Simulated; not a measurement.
Start from `FC(F)(F)[O][GeH3]` and change one atom or group to get `OC(F)(F)F`.

PBE0-D4/def2-TZVP geometries, multiplicity 1. Each molecule was computed in one conformer, which needn't be the lowest.

Scalar relativity is left out up to krypton.

```csv
property,`FC(F)(F)[O][GeH3]`
"ideal-gas entropy at 298 K and 1 bar (rigid rotor, harmonic PBE0-D4/def2-TZVP) / J/(mol·K)",361
HOMO energy (ωB97M-V/def2-TZVPP) / eV,-11.93
LUMO energy (PBE0/def2-TZVPP) / eV,-0.33
size of the dipole moment (ωB97M-V/def2-TZVPP) / D,3.21
LUMO energy (PBE/def2-TZVPP) / eV,-1.21
zero-point energy (PBE0-D4/def2-TZVP) / kJ/mol,112.0
```

**Question.** Give the same properties after the change, and the shifts. (An estimate is asked.)

**Answer.** The program gave:
```csv
property,`OC(F)(F)F`,shift
"ideal-gas entropy at 298 K and 1 bar (rigid rotor, harmonic PBE0-D4/def2-TZVP) / J/(mol·K)",290,-71
HOMO energy (ωB97M-V/def2-TZVPP) / eV,-13.09,-1.16
LUMO energy (PBE0/def2-TZVPP) / eV,0.70,1.03
size of the dipole moment (ωB97M-V/def2-TZVPP) / D,1.97,-1.24
LUMO energy (PBE/def2-TZVPP) / eV,-0.20,1.01
zero-point energy (PBE0-D4/def2-TZVP) / kJ/mol,76.6,-35.4
```

With PBE0 the HOMO falls by 0.98 eV and the LUMO rises by 1.03 eV, so the gap widens by about 2.01 eV. PBE moves the HOMO by -0.64 eV and ωB97M-V by -1.16 eV. The zero-point energy changes by -35.4 kJ/mol with -9 modes. Dipoles are sizes alone; their direction can turn. Modes under 60 cm⁻¹, often nearly free rotors, make the harmonic entropy too high.

Positive LUMOs are unbound, so they and the gaps depend on the basis.

Wall times of runs on species here (6 to 9 atoms): PBE0-D4/def2-TZVPP single point (2 runs), 1.6 to 3.6 s each; B97M-V/def2-TZVPP single point (2 runs), 3.9 to 9 s each; wB97M-V/def2-TZVPP single point (2 runs), 5.5 to 14 s each; PBE0-D4/def2-TZVP relaxation (2 runs), 16 to 54 s each; PBE0-D4/def2-TZVP vibrational analysis (2 runs), 60 s to 3.1 min each. They ran on 2 to 4 threads of Arm Neoverse V1 (where recorded). Some hosts were shared with other jobs. The program was a development build.
